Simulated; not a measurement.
Values are calculated unless marked as measured or tabulated.
Bk3.5+, configuration [Xe] 4f14 5d10 5f(up 4.5, down 4.5) 6p6 6s(up 0.5, down 0) (fractional occupations, a model configuration).

Code: a radial shooting solver on a logarithmic mesh with Libxc functionals. Model: scalar-relativistic Kohn-Sham, PBEsol, spin-polarised, spherical densities, point nucleus.

Energy parts (eV):
total: -872528.90
kinetic: 1053805.57
electron-nucleus: -2231292.77
Hartree: 318878.49
exchange-correlation: -13920.19

Orbitals (lengths in bohr, moments of r in powers of bohr; r(max) is where P^2 peaks):
[
 {"orbital": "1s up", "occ.": "1", "eigenvalue (eV)": "-132367.3", "r(max)": "0.007336", "<r>": "0.01257", "<r^4>": "1.461e-07", "<1/r>": "136.1"},
 {"orbital": "1s down", "occ.": "1", "eigenvalue (eV)": "-132367.2", "r(max)": "0.007336", "<r>": "0.01257", "<r^4>": "1.461e-07", "<1/r>": "136.1"},
 {"orbital": "2s up", "occ.": "1", "eigenvalue (eV)": "-25292.15", "r(max)": "0.04436", "<r>": "0.05276", "<r^4>": "0.00001949", "<1/r>": "32.07"},
 {"orbital": "2s down", "occ.": "1", "eigenvalue (eV)": "-25292.12", "r(max)": "0.04436", "<r>": "0.05276", "<r^4>": "0.00001949", "<1/r>": "32.07"},
 {"orbital": "2p up", "occ.": "3", "eigenvalue (eV)": "-20572.50", "r(max)": "0.03858", "<r>": "0.05000", "<r^4>": "0.00001888", "<1/r>": "25.85"},
 {"orbital": "2p down", "occ.": "3", "eigenvalue (eV)": "-20572.48", "r(max)": "0.03858", "<r>": "0.05000", "<r^4>": "0.00001888", "<1/r>": "25.85"},
 {"orbital": "3s up", "occ.": "1", "eigenvalue (eV)": "-6518.723", "r(max)": "0.1261", "<r>": "0.1363", "<r^4>": "0.0006863", "<1/r>": "11.75"},
 {"orbital": "3s down", "occ.": "1", "eigenvalue (eV)": "-6518.698", "r(max)": "0.1261", "<r>": "0.1363", "<r^4>": "0.0006863", "<1/r>": "11.75"},
 {"orbital": "3p up", "occ.": "3", "eigenvalue (eV)": "-5226.359", "r(max)": "0.1303", "<r>": "0.1420", "<r^4>": "0.0008574", "<1/r>": "10.02"},
 {"orbital": "3p down", "occ.": "3", "eigenvalue (eV)": "-5226.335", "r(max)": "0.1303", "<r>": "0.1420", "<r^4>": "0.0008574", "<1/r>": "10.02"},
 {"orbital": "3d up", "occ.": "5", "eigenvalue (eV)": "-4203.311", "r(max)": "0.1068", "<r>": "0.1295", "<r^4>": "0.0006669", "<1/r>": "9.236"},
 {"orbital": "3d down", "occ.": "5", "eigenvalue (eV)": "-4203.286", "r(max)": "0.1068", "<r>": "0.1295", "<r^4>": "0.0006669", "<1/r>": "9.236"},
 {"orbital": "4s up", "occ.": "1", "eigenvalue (eV)": "-1737.144", "r(max)": "0.2800", "<r>": "0.2936", "<r^4>": "0.01350", "<1/r>": "5.140"},
 {"orbital": "4s down", "occ.": "1", "eigenvalue (eV)": "-1737.106", "r(max)": "0.2800", "<r>": "0.2936", "<r^4>": "0.01350", "<1/r>": "5.140"},
 {"orbital": "4p up", "occ.": "3", "eigenvalue (eV)": "-1316.405", "r(max)": "0.3022", "<r>": "0.3189", "<r^4>": "0.01934", "<1/r>": "4.447"},
 {"orbital": "4p down", "occ.": "3", "eigenvalue (eV)": "-1316.362", "r(max)": "0.3022", "<r>": "0.3189", "<r^4>": "0.01934", "<1/r>": "4.447"},
 {"orbital": "4d up", "occ.": "5", "eigenvalue (eV)": "-927.2091", "r(max)": "0.3048", "<r>": "0.3299", "<r^4>": "0.02391", "<1/r>": "4.015"},
 {"orbital": "4d down", "occ.": "5", "eigenvalue (eV)": "-927.1623", "r(max)": "0.3048", "<r>": "0.3299", "<r^4>": "0.02391", "<1/r>": "4.015"},
 {"orbital": "4f up", "occ.": "7", "eigenvalue (eV)": "-526.0095", "r(max)": "0.2619", "<r>": "0.3215", "<r^4>": "0.02528", "<1/r>": "3.677"},
 {"orbital": "4f down", "occ.": "7", "eigenvalue (eV)": "-525.9637", "r(max)": "0.2619", "<r>": "0.3215", "<r^4>": "0.02528", "<1/r>": "3.677"},
 {"orbital": "5s up", "occ.": "1", "eigenvalue (eV)": "-421.6707", "r(max)": "0.5735", "<r>": "0.6006", "<r^4>": "0.2270", "<1/r>": "2.360"},
 {"orbital": "5s down", "occ.": "1", "eigenvalue (eV)": "-421.5944", "r(max)": "0.5736", "<r>": "0.6005", "<r^4>": "0.2269", "<1/r>": "2.360"},
 {"orbital": "5p up", "occ.": "3", "eigenvalue (eV)": "-288.2664", "r(max)": "0.6408", "<r>": "0.6798", "<r^4>": "0.3826", "<1/r>": "2.014"},
 {"orbital": "5p down", "occ.": "3", "eigenvalue (eV)": "-288.1762", "r(max)": "0.6408", "<r>": "0.6796", "<r^4>": "0.3821", "<1/r>": "2.014"},
 {"orbital": "5d up", "occ.": "5", "eigenvalue (eV)": "-157.3647", "r(max)": "0.7176", "<r>": "0.7890", "<r^4>": "0.7505", "<1/r>": "1.685"},
 {"orbital": "5d down", "occ.": "5", "eigenvalue (eV)": "-157.2129", "r(max)": "0.7175", "<r>": "0.7885", "<r^4>": "0.7484", "<1/r>": "1.686"},
 {"orbital": "5f up", "occ.": "4.5", "eigenvalue (eV)": "-38.7677", "r(max)": "0.8926", "<r>": "1.150", "<r^4>": "4.883", "<1/r>": "1.146"},
 {"orbital": "5f down", "occ.": "4.5", "eigenvalue (eV)": "-38.4886", "r(max)": "0.8912", "<r>": "1.150", "<r^4>": "4.913", "<1/r>": "1.147"},
 {"orbital": "6s up", "occ.": "0.5", "eigenvalue (eV)": "-89.7169", "r(max)": "1.204", "<r>": "1.308", "<r^4>": "5.160", "<1/r>": "1.013"},
 {"orbital": "6s down", "occ.": "0", "eigenvalue (eV)": "-89.3177", "r(max)": "1.204", "<r>": "1.308", "<r^4>": "5.180", "<1/r>": "1.013"},
 {"orbital": "6p up", "occ.": "3", "eigenvalue (eV)": "-57.4421", "r(max)": "1.445", "<r>": "1.603", "<r^4>": "12.01", "<1/r>": "0.8050"},
 {"orbital": "6p down", "occ.": "3", "eigenvalue (eV)": "-57.1183", "r(max)": "1.447", "<r>": "1.607", "<r^4>": "12.12", "<1/r>": "0.8030"}
]

The highest occupied level is 5f down at -38.489 eV. The configuration is held as typed, so some empty levels lie below it. The density falls to 0.001 e/bohr^3 at r = 3.35 bohr. Spin moment in Bohr magnetons: 0.5. Summed over all electrons, <r^2> = 47.74 bohr^2, which gives a Langevin (diamagnetic) susceptibility term of -37.8 x 10^-6 cm^3/mol.

Run time: the run behind this needed 0.9 s of wall time on one thread (processor not recorded).
